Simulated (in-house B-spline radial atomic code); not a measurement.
Inner levels of thorium as electrons are removed. A shift is the extra binding of the orbital against the neutral atom ([Rn] 6d3/2(2) 7s2). The density at the nucleus is averaged over the nuclear charge. Computed with an all-electron radial atomic-structure program (B-spline basis): Dirac-Hartree-Fock, jj configuration that fills j = l - 1/2 first, finite nuclei.

A number in brackets counts the electrons of a j subshell.

```csv
ion,configuration,shift of 1s1/2 (eV),radius of 1s1/2 (bohr),Σ<r²> (bohr²),change of density at nucleus (bohr⁻³)
Th78+,[Ne] 3s2,7704.99,0.014091,0.075073,-23834.5
Th79+,[Ne] 3s1,7964.42,0.01409,0.052089,-108672
Th80+,[He] 2s2 2p6,8225.68,0.014089,0.029408,-194872
Th81+,[He] 2s2 2p1/2(2) 2p3/2(3),8793.38,0.014083,0.025337,-187978
Th82+,[He] 2s2 2p1/2(2) 2p3/2(2),?,?,?,?
Th83+,[He] 2s2 2p1/2(2) 2p3/2(1),?,?,?,?
Th84+,[He] 2s2 2p1/2(2),10525.2,0.014064,0.01362,-166818
Th85+,[He] 2s2 2p1/2(1),11257.3,0.014052,0.010866,-190137
Th86+,[He] 2s2,11997.1,0.014039,0.0081808,-214363
Th87+,[He] 2s1,?,?,?,?
Th88+,1s2,13198.8,0.014032,0.0005507,-874181
Th89+,1s1,15060.6,0.013956,0.00027232,-2.72054e+06
```

(1) Fill in the row of Th82+.

(2) Fill in the row of Th83+.

(3) Fill in the row of Th87+.

Results:

(1) shift of 1s1/2 (eV): 9365.87; radius of 1s1/2 (bohr): 0.014077; Σ<r²> (bohr²): 0.02135; change of density at nucleus (bohr⁻³): -181005.

(2) shift of 1s1/2 (eV): 9943.14; radius of 1s1/2 (bohr): 0.01407; Σ<r²> (bohr²): 0.017445; change of density at nucleus (bohr⁻³): -173951.

(3) shift of 1s1/2 (eV): 12596; radius of 1s1/2 (bohr): 0.014038; Σ<r²> (bohr²): 0.0043371; change of density at nucleus (bohr⁻³): -541571.

Timing: 13 timed runs behind this needed 0.08 to 1.6 s of wall time each (median 0.19 s), on one thread (processor not recorded).
